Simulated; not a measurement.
The rubidium ion Rb2+, configuration [Ar] 3d10 4s2 4p5. Method: scalar-relativistic Kohn-Sham, r2SCAN, spin-unpolarised, spherical densities, finite nucleus; meta-GGA in the generalised Kohn-Sham scheme; Fermi nuclear charge, rms radius 4.2036 fm; computed with a radial shooting solver on a logarithmic mesh with Libxc functionals.

Normalised radial functions P(r) = r R(r), r in bohr:

r,2p,3s
0.002385,0.0095,0.1401
0.00313,0.0156,0.1769
0.004141,0.0261,0.2226
0.00548,0.0433,0.2763
0.00725,0.0718,0.3367
0.009593,0.1180,0.3999
0.01259,0.1893,0.4565
0.01666,0.3033,0.4967
0.02204,0.4754,0.4983
0.02917,0.7238,0.4346
0.03859,1.0601,0.2783
0.05065,1.4638,0.0239
0.06702,1.9137,-0.3222
0.08868,2.2993,-0.6690
0.1173,2.4771,-0.8595
0.154,2.3279,-0.7224
0.2038,1.8298,-0.1671
0.2696,1.1437,0.6602
0.3567,0.5374,1.3677
0.472,0.1757,1.5706
0.6196,0.0380,1.2441
0.8198,0.0044,0.6834
1.085,0.0002,0.2514
1.435,0.0000,0.0591
1.899,0.0000,0.0078
2.492,0.0000,0.0006
3.298,0.0000,0.0000
4.364,0.0000,0.0000
5.773,0.0000,0.0000
7.639,0.0000,0.0000

2p: eigenvalue -1811.7 eV, 0 radial nodes, <r> = 0.155 bohr, 90 % of the charge inside 0.253 bohr. 3s: eigenvalue -324.93 eV, 2 radial nodes at r = 0.0517, 0.217 bohr, <r> = 0.509 bohr, 90 % of the charge inside 0.756 bohr.

The calculation behind this took 0.1 s of wall time on one thread (processor not recorded).
